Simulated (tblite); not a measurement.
Compound: C₆H₈N (doublet state).
SMILES with atom numbers: `[H]/[C:1]=[CH:2]\[N:3]=[C:4]1[CH2:5][CH2:6][CH2:7]1` (hydrogens: H8 on C1; H9 on C2; H10, H11 on C5; H12, H13 on C6; H14, H15 on C7)
Bond orders are those of one Lewis drawing.

Computed with GFN2-xTB (tblite), gas phase: L-BFGS steps from a force-field or distance-geometry start until the largest atomic force falls under 0.01 eV/Å.

Step 57: E = -535.7053 eV
```
atom  x, y, z in Å  |  force x, y, z in eV/Å
C1      2.9239    0.2831   -0.2120    0.027   0.018   0.051
C2      2.3100   -0.8477   -0.0274    0.009  -0.007  -0.010
N3      1.0361   -1.1584   -0.5290    0.005  -0.024  -0.038
C4      0.0145   -0.4464   -0.4158    0.011   0.001   0.023
C5     -1.3745   -0.6576   -0.9446   -0.005   0.020   0.008
C6     -1.8401    0.5437   -0.0979    0.002  -0.017  -0.006
C7     -0.3826    0.8088    0.3250   -0.033   0.017   0.003
H8      2.7167    1.1860   -0.7426   -0.002  -0.012  -0.008
H9      2.7659   -1.6942    0.4732   -0.018   0.019  -0.024
H10    -1.4442   -0.5021   -2.0208   -0.004  -0.024   0.015
H11    -1.8095   -1.6257   -0.7043   -0.025   0.010   0.001
H12    -2.4901    0.2674    0.7302    0.018   0.010  -0.029
H13    -2.3058    1.3484   -0.6630    0.002  -0.019   0.017
H14     0.0495    1.7165   -0.0921    0.013   0.008  -0.007
H15    -0.1742    0.7862    1.3938    0.000   0.000   0.002
```

Step 58: E = -535.7058 eV
```
atom  x, y, z in Å  |  force x, y, z in eV/Å
C1      2.9293    0.2819   -0.2090    0.022   0.023   0.040
C2      2.3129   -0.8484   -0.0321   -0.025  -0.009   0.006
N3      1.0372   -1.1550   -0.5324   -0.013  -0.003  -0.034
C4      0.0145   -0.4445   -0.4156    0.030  -0.010   0.023
C5     -1.3753   -0.6583   -0.9427    0.018   0.014   0.002
C6     -1.8414    0.5441   -0.0988   -0.005  -0.007  -0.002
C7     -0.3850    0.8103    0.3259   -0.018   0.002  -0.005
H8      2.7220    1.1856   -0.7377    0.001   0.005  -0.014
H9      2.7651   -1.6968    0.4674   -0.006   0.000  -0.020
H10    -1.4463   -0.5073   -2.0192   -0.005  -0.019   0.008
H11    -1.8081   -1.6264   -0.6992   -0.029   0.005   0.007
H12    -2.4932    0.2695    0.7283    0.015   0.010  -0.024
H13    -2.3059    1.3480   -0.6663    0.002  -0.021   0.018
H14     0.0470    1.7181   -0.0910    0.014   0.010  -0.004
H15    -0.1773    0.7872    1.3950   -0.002   0.001  -0.001
```

Step 59: E = -535.7064 eV
```
atom  x, y, z in Å  |  force x, y, z in eV/Å
C1      2.9335    0.2837   -0.2043   -0.016  -0.010   0.018
C2      2.3177   -0.8500   -0.0413   -0.044   0.024   0.028
N3      1.0381   -1.1523   -0.5366    0.000   0.020  -0.026
C4      0.0146   -0.4439   -0.4133    0.022  -0.009   0.018
C5     -1.3764   -0.6609   -0.9381    0.032   0.003  -0.005
C6     -1.8425    0.5474   -0.1030    0.024  -0.017   0.001
C7     -0.3872    0.8111    0.3283    0.008  -0.003  -0.013
H8      2.7208    1.1902   -0.7267    0.009   0.006  -0.008
H9      2.7693   -1.7022    0.4517    0.001  -0.007  -0.026
H10    -1.4477   -0.5213   -2.0162   -0.006  -0.008   0.008
H11    -1.8094   -1.6271   -0.6866   -0.023   0.013   0.013
H12    -2.4992    0.2797    0.7213   -0.003   0.002  -0.002
H13    -2.3011    1.3497   -0.6765    0.001  -0.009   0.005
H14     0.0488    1.7196   -0.0847    0.005  -0.008   0.006
H15    -0.1837    0.7843    1.3986   -0.011   0.005  -0.018
```

Q: Estimate the geometry and energy of step 60. (The exact step hangs on the optimiser's Hessian estimate; all steps are aligned on step 59, rigid shifts and turns removed.)

A: E = -535.7066 eV, largest force 0.060 eV/Å
```
atom  x, y, z in Å  |  force x, y, z in eV/Å
C1      2.9334    0.2859   -0.2016   -0.031   0.001   0.000
C2      2.3202   -0.8507   -0.0473   -0.040   0.020   0.040
N3      1.0392   -1.1513   -0.5396   -0.005   0.029  -0.018
C4      0.0150   -0.4446   -0.4110    0.021  -0.014   0.008
C5     -1.3764   -0.6630   -0.9345    0.025  -0.007  -0.006
C6     -1.8419    0.5499   -0.1062    0.004  -0.002   0.002
C7     -0.3877    0.8105    0.3305    0.012  -0.009  -0.012
H8      2.7143    1.1952   -0.7181    0.018  -0.011   0.005
H9      2.7740   -1.7064    0.4384    0.001   0.002  -0.031
H10    -1.4483   -0.5320   -2.0136   -0.006  -0.003   0.008
H11    -1.8104   -1.6275   -0.6765   -0.017   0.019   0.015
H12    -2.5059    0.2895    0.7156    0.016   0.004  -0.016
H13    -2.2938    1.3524   -0.6861    0.011  -0.026   0.016
H14     0.0518    1.7187   -0.0791    0.004  -0.009   0.006
H15    -0.1878    0.7813    1.4014   -0.013   0.005  -0.016
```

The energy changes by -0.0003 eV. The first-order estimate −F·Δx gives -0.0004 eV and the mean of the old and new forces, exact on a quadratic surface, -0.0003 eV. The step makes an angle of 84° with the force vector and moves no atom by more than 0.015 Å.

The cost below is that of the whole relaxation. On an Arm Neoverse V2 with one thread, no GPU, shared host with 96 logical CPUs at a one-minute load of 21, this took 0.33 s of wall time.
